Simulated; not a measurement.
Reactions of `CN[SiH](O)Br`.

Isolated molecules relaxed with PBE0-D4/def2-TZVP; ΔE leaves out vibrations. CCSD(T)/CBS adds triple-zeta CCSD(T) − MP2 to the extrapolated MP2 energy (def2 sets, frozen cores). This one scheme is used for every species, atoms too. No spin–orbit coupling; open shells (•) take unrestricted orbitals. Spin–orbit coupling would lower the free atoms: a little for C, O, Si; clearly for Br. Bonds to Br are less sure, by a few kJ/mol each and by 10 to 20 or more in all where they break to atoms, as the def2 sets lack core-valence functions. Scalar relativity is left out up to krypton. One conformer a species, not always the lowest.

Question: Order these by ΔE at CCSD(T)/CBS, lowest first. (Best estimate.)
A. `CN[SiH](O)Br` + H₂O → `O[SiH](O)Br` + CH₃NH₂
B. `CN[SiH](O)Br` → Br• + C• + 6 H• + N• + O• + Si•
C. `CN[SiH](O)Br` + NH₃ → `N[SiH](O)Br` + CH₃NH₂
D. `CN[SiH](O)Br` + `O[SiH3]` → `O[SiH](Br)O[SiH3]` + CH₃NH₂

Answer: D (-0.65 eV), A (-0.41 eV), C (+0.03 eV), B (+41.48 eV).

Largest T1 diagnostic: 0.012, for Si•.

Wall times of runs on species here: PBE0-D4/def2-TZVP vibrational analysis (7 runs), 0.8 s to 3 min each. They ran on 2 to 4 threads of various AMD EPYC and Intel Xeon processors (where recorded). Some shared hosts; development build.
